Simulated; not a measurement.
Fe(1,2-C2B9H11)(CO)3 (C₅H₁₁B₉FeO₃). Charge 0, multiplicity 1. Geometry PBE-D4/def2-SVP.

| atom | x (Å) | y (Å) | z (Å) |
| --- | --- | --- | --- |
| Fe1 | -1.364 | -0.299 | -0.874 |
| C2 | 0.418 | 0.841 | -1.041 |
| B3 | -0.075 | -1.467 | 0.391 |
| B4 | 1.963 | 0.419 | 1.208 |
| B5 | 1.683 | -1.133 | 0.375 |
| B6 | 1.988 | 0.326 | -0.571 |
| B7 | 0.375 | 1.073 | 1.696 |
| C8 | 0.705 | -0.748 | -0.956 |
| B9 | 1.181 | 1.682 | 0.222 |
| B10 | -0.904 | -0.096 | 1.260 |
| B11 | -0.582 | 1.388 | 0.228 |
| B12 | 0.695 | -0.686 | 1.796 |
| H13 | 0.448 | 1.318 | -2.029 |
| H14 | -0.285 | -2.656 | 0.409 |
| H15 | 2.986 | 0.636 | 1.812 |
| H16 | 2.447 | -2.061 | 0.276 |
| H17 | 2.879 | 0.441 | -1.373 |
| H18 | 0.251 | 1.780 | 2.668 |
| H19 | 0.911 | -1.286 | -1.890 |
| H20 | 1.579 | 2.800 | 0.008 |
| H21 | -1.857 | -0.228 | 1.994 |
| H22 | -1.207 | 2.415 | 0.109 |
| H23 | 0.808 | -1.284 | 2.840 |
| C24 | -2.238 | -1.830 | -0.701 |
| O25 | -2.866 | -2.795 | -0.598 |
| C26 | -1.611 | -0.256 | -2.646 |
| O27 | -1.757 | -0.225 | -3.794 |
| C28 | -2.801 | 0.672 | -0.525 |
| O29 | -3.770 | 1.257 | -0.294 |

Single mean-field runs in def2-TZVP are fitted with def2-universal-jkfit.

Task: Estimate the orbital energies around the gap (eV) with PBE-D4/def2-TZVP, r2SCAN-D4/def2-TZVP, B97M-V/def2-TZVP, r2SCANh-D4/def2-TZVP, PBE0-D4/def2-SVP.

Result: 
| orbital | PBE-D4/def2-TZVP | r2SCAN-D4/def2-TZVP | B97M-V/def2-TZVP | r2SCANh-D4/def2-TZVP | PBE0-D4/def2-SVP |
| --- | --- | --- | --- | --- | --- |
| HOMO−5 | -7.83 | -8.09 | -8.17 | -8.56 | -8.98 |
| HOMO−4 | -7.76 | -8.01 | -8.08 | -8.41 | -8.83 |
| HOMO−3 | -7.62 | -7.87 | -7.96 | -8.32 | -8.76 |
| HOMO−2 | -7.50 | -7.78 | -7.89 | -8.22 | -8.62 |
| HOMO−1 | -7.08 | -7.30 | -7.38 | -7.76 | -8.23 |
| HOMO | -6.94 | -7.12 | -7.18 | -7.55 | -8.02 |
| LUMO | -3.55 | -3.43 | -3.35 | -2.99 | -2.37 |
| LUMO+1 | -3.49 | -3.38 | -3.29 | -2.96 | -2.36 |
| LUMO+2 | -2.58 | -2.48 | -2.56 | -2.16 | -1.70 |
| LUMO+3 | -2.47 | -2.37 | -2.42 | -2.04 | -1.55 |
| LUMO+4 | -2.38 | -2.27 | -2.30 | -1.93 | -1.43 |
| LUMO+5 | -2.01 | -1.79 | -1.79 | -1.41 | -0.91 |

Wall time of the runs with 29 atoms in the input: PBE0-D4/def2-SVP single point, 2.9 s; PBE-D4/def2-TZVP single point, 4.5 s; B97M-V/def2-TZVP single point, 6 s; r2SCANh-D4/def2-TZVP single point, 6.5 s; r2SCAN-D4/def2-TZVP single point, 9 s. They ran on one NVIDIA H100 GPU, with 2 threads of AMD EPYC 7R13. Launch command: `dft run in.yaml --threads 2 --pin off --events-out ev --progress --plain --max-ram 22528MiB --backend cuda --devices 0, --max-vram 18GiB`. Each time covers all that its run computed. The hosts and some GPUs were shared, so the times are rough. The program was a development build.
